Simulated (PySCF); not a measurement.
Identify the compound

An unknown has the formula C6H6O2. Its calculated NMR data are:

¹H NMR (300 MHz, computed): δ 7.28 (t, 1H), 6.74 (s, 1H), 6.23 (d, 2H), 4.16 (br s, 2H).

¹³C{¹H} NMR (computed): δ 170.3 (C, 2C), 139.7 (CH), 111.9 (CH, 2C), 108.7 (CH).

- coordinates at the PBE0-D3(BJ)/def2-TZVP level
- shielding tensors at PBE0/pcSseg-2 (GIAO)
- program: PySCF
- one averaged value for each set of equivalent atoms, relativity neglected, isolated molecule, a single conformation

Referencing at the same level of theory: TMS for ¹H and ¹³C.

**Question.** Which of these isomers gave the spectra?
A. CC(=O)c1ccco1
B. Oc1cccc(O)c1
C. CC(=O)c1ccoc1

**Answer.** B. 

1. Rings plus π bonds: 4 (1 ring in the answer).
2. 4 carbon signals for 6 carbons: some carbons are equivalent by symmetry or fast rotation.
3. Carbon types of the structure: 2 × C, 4 × CH, leaving 2 H on heteroatoms.
4. δC 170.3: aromatic carbon bearing oxygen; σ withdrawal by the attached heteroatom moves it downfield of the ring CH carbons.
5. δC 139.7, 111.9, 108.7: aromatic CH.
6. δH 7.28, 6.74, 6.23: hydrogen on an aromatic CH.
7. δH 4.16: hydrogen on a phenol-type oxygen; exchangeable; this is the value without hydrogen bonding to other molecules.

The others: CC(=O)c1ccco1 would give 6 carbon signals, not 4; CC(=O)c1ccoc1 would give 6 carbon signals, not 4.

OH/NH shifts are gas-phase values; hydrogen bonding in solution moves them, usually downfield. Shifts are as computed. Against solution values, carbons near 30 ppm lie about +3 ppm off and those near 130 ppm about +9 ppm. Of 1211 compounds with measured shifts, 218 miss one by over three times the rms of a fit or turn the order of signals round; such compounds aren't used in these exercises. No couplings were computed; multiplicities are counted from neighbouring protons, with m where these are inequivalent, close in shift, in a saturated or five-membered ring or joined by F or P, and br s for small geminal =CH2 splittings.

Run times: 3 timed runs behind this (PBE0/pcSseg-2 NMR shielding; inputs of 14 atoms) took 52 to 95 s of wall time each, on one thread of Arm Neoverse V1 or Intel Xeon 6975P-C. The hosts were shared with other jobs, which can slow a run.
